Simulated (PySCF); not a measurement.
Structure with atom numbers: `[F:1][C:2]([F:3])([F:4])[C:5]#[C:6][c:7]1[n:8][cH:9][n:10][nH:11]1` (H(Xn): hydrogen on atom n).

Geometry: GFN2-xTB; GIAO absolute shieldings from PySCF, gas phase, non-relativistic, averaged over equivalent atoms.

At PW91/pcSseg-0 (103 basis functions, 15 s wall time on 1 thread of an Arm Neoverse V1, shared host):
```json
{"atoms": "F1/F3/F4", "σ (ppm)": "219.5"}
{"atoms": "C9", "σ (ppm)": "29.7"}
{"atoms": "C2", "σ (ppm)": "45.6"}
{"atoms": "C7", "σ (ppm)": "45.8"}
{"atoms": "C5", "σ (ppm)": "94.0"}
{"atoms": "C6", "σ (ppm)": "102.3"}
{"atoms": "N10", "σ (ppm)": "-89.5"}
{"atoms": "N8", "σ (ppm)": "-49.4"}
{"atoms": "N11", "σ (ppm)": "31.6"}
{"atoms": "H(N11)", "σ (ppm)": "23.60"}
{"atoms": "H(C9)", "σ (ppm)": "24.90"}
```

Question: What do these become at HCTH407/IGLO-II?

Answer: 
| atoms | σ at HCTH407/IGLO-II | change |
| --- | --- | --- |
| F1/F3/F4 | 224.0 | +4.5 |
| C9 | 38.5 | +8.8 |
| C2 | 60.4 | +14.8 |
| C7 | 54.4 | +8.6 |
| C5 | 100.3 | +6.3 |
| C6 | 108.3 | +6.0 |
| N10 | -58.3 | +31.2 |
| N8 | -27.7 | +21.7 |
| N11 | 38.7 | +7.1 |
| H(N11) | 21.98 | -1.62 |
| H(C9) | 24.40 | -0.50 |

The largest change is at N10 (pyridine-type nitrogen of an azole). Cost: 254 basis functions, 46 s wall time on 1 thread of an Arm Neoverse V1, shared host. The order of the carbon signals changes between the two levels.
